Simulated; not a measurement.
A nucleus of charge 11.5 with 9 electrons, configuration [He] 2s2 2p5.

Calculated with a radial shooting solver on a logarithmic mesh with Libxc functionals: non-relativistic Kohn-Sham, r2SCAN, spin-polarised, spherical densities, point nucleus; open shells are filled with parallel spins first; meta-GGA in the generalised Kohn-Sham scheme.

Energy parts (hartree):
part                      energy
total                 -177.78493
kinetic                177.50230
electron-nucleus      -413.31585
Hartree                 72.31421
exchange-correlation   -14.28560

Orbitals (lengths in bohr, moments of r in powers of bohr; r(max) is where P^2 peaks; r(90%) holds 90 % of the orbital's charge):
1s up: occ. 1; eigenvalue (hartree) -44.03136; r(max) 0.08921; <r^4> 0.001658; <1/r> 11.09; r(90%) 0.244
1s down: occ. 1; eigenvalue (hartree) -43.97397; r(max) 0.08917; <r^4> 0.001646; <1/r> 11.10; r(90%) 0.244
2s up: occ. 1; eigenvalue (hartree) -4.11345; r(max) 0.5653; <r^4> 0.6621; <1/r> 2.063; r(90%) 1.12
2s down: occ. 1; eigenvalue (hartree) -3.99973; r(max) 0.5684; <r^4> 0.6902; <1/r> 2.041; r(90%) 1.13
2p up: occ. 3; eigenvalue (hartree) -2.95120; r(max) 0.4926; <r^4> 0.7552; <1/r> 1.940; r(90%) 1.15
2p down: occ. 2; eigenvalue (hartree) -2.82309; r(max) 0.4979; <r^4> 0.8169; <1/r> 1.915; r(90%) 1.17

The highest occupied level is 2p down at -76.820 eV. The density falls to 0.001 e/bohr^3 at r = 2.14 bohr. Spin moment in Bohr magnetons: 1. The electron density at the nucleus is 961.6 e/bohr^3. The spin density at the nucleus is -0.0222 e/bohr^3 (1s -0.7967, 2s 0.7745), a Fermi contact field of -1.16 T. Summed over all electrons, <r^2> = 4.229 bohr^2, which gives a Langevin (diamagnetic) susceptibility term of -3.35 x 10^-6 cm^3/mol. Virial ratio -V/T = 2.00159.

The calculation behind this took 0.11 s (wall time) on one thread (processor not recorded).
